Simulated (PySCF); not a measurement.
Isomers of C3H9NSi, one GFN2-xTB conformer each. Single-point energies are computed at PBE0/pcSseg-1 (PySCF, gas phase, no added dispersion term), electronic only.

```csv
SMILES,GFN2-xTB relative energy (kJ/mol)
C=CC[SiH2]N,41.8
CN[SiH]1CC1,116.1
C/C=N\[SiH2]C,0.0
C=C[SiH2]NC,60.7
```

Conformers: `[CH2:1]=[CH:2][CH2:3][SiH2:4][NH2:5]` with C1–C2–C3–Si4 103°, C2–C3–Si4–N5 62°, C3–Si4–N5–H 176° and -46°; `[CH3:1][NH:2][SiH:3]1[CH2:4][CH2:5]1` with C1–N2–Si3–C4 95°; `[CH3:1]/[CH:2]=[N:3]\[SiH2:4][CH3:5]` with C2–N3–Si4–C5 115°; `[CH2:1]=[CH:2][SiH2:3][NH:4][CH3:5]` with C1–C2–Si3–N4 -18°, C2–Si3–N4–C5 178°.

Problem. What does PBE0/pcSseg-1 give for the same structures?

Solution. 
```json
{"SMILES": "C/C=N\\[SiH2]C", "PBE0/pcSseg-1 E (Eh)": "-463.61219", "PBE0/pcSseg-1 (kJ/mol)": "0.0", "GFN2-xTB (kJ/mol)": "0.0", "point group": "C1"}
{"SMILES": "C=CC[SiH2]N", "PBE0/pcSseg-1 E (Eh)": "-463.61192", "PBE0/pcSseg-1 (kJ/mol)": "0.7", "GFN2-xTB (kJ/mol)": "41.8", "point group": "C1"}
{"SMILES": "C=C[SiH2]NC", "PBE0/pcSseg-1 E (Eh)": "-463.59628", "PBE0/pcSseg-1 (kJ/mol)": "41.8", "GFN2-xTB (kJ/mol)": "60.7", "point group": "C1"}
{"SMILES": "CN[SiH]1CC1", "PBE0/pcSseg-1 E (Eh)": "-463.58650", "PBE0/pcSseg-1 (kJ/mol)": "67.5", "GFN2-xTB (kJ/mol)": "116.1", "point group": "C1"}
```

Both levels put the same isomer lowest; measured from each level's own lowest isomer, the values differ by up to 48.6 kJ/mol (CN[SiH]1CC1: 116.1 against 67.5). As drawn, the lowest has a C=N bond, which the highest lacks; the highest has a three-membered ring and an N–H bond, which the lowest lacks. Neighbours about 10 kJ/mol apart or less (C/C=N\[SiH2]C and C=CC[SiH2]N) can change places with a better method, another conformer or zero-point energy.

Problem. Which frontier levels, dipoles and rotational constants go with these structures?

Solution. 
```json
{"SMILES": "C/C=N\\[SiH2]C", "HOMO (eV, PBE0/pcSseg-1)": "-6.68", "LUMO (eV)": "-0.38", "dipole (D)": "1.91", "A, B, C (MHz)": "8534, 1972, 1946"}
{"SMILES": "C=CC[SiH2]N", "HOMO (eV, PBE0/pcSseg-1)": "-7.02", "LUMO (eV)": "0.17", "dipole (D)": "0.99", "A, B, C (MHz)": "7824, 2099, 1911"}
{"SMILES": "C=C[SiH2]NC", "HOMO (eV, PBE0/pcSseg-1)": "-6.66", "LUMO (eV)": "-0.28", "dipole (D)": "1.06", "A, B, C (MHz)": "8312, 2199, 1807"}
{"SMILES": "CN[SiH]1CC1", "HOMO (eV, PBE0/pcSseg-1)": "-6.48", "LUMO (eV)": "0.80", "dipole (D)": "1.45", "A, B, C (MHz)": "9718, 2275, 2196"}
```

Problem. As an exercise, what shares would exp(−E/RT) give at 500 K from these electronic energies alone (no entropy, no degeneracies)?

Solution. RT = 4.157 kJ/mol: C/C=N\[SiH2]C 54.3 %, C=CC[SiH2]N 45.7 %, C=C[SiH2]NC under 0.1 %, CN[SiH]1CC1 under 0.1 %.

Timing: 4 timed runs behind this (PBE0/pcSseg-1 NMR shielding; inputs of 14 atoms) took 11 to 65 s of wall time each, on one thread of various Arm Neoverse and Intel Xeon processors. The hosts were shared, so the times are rough.
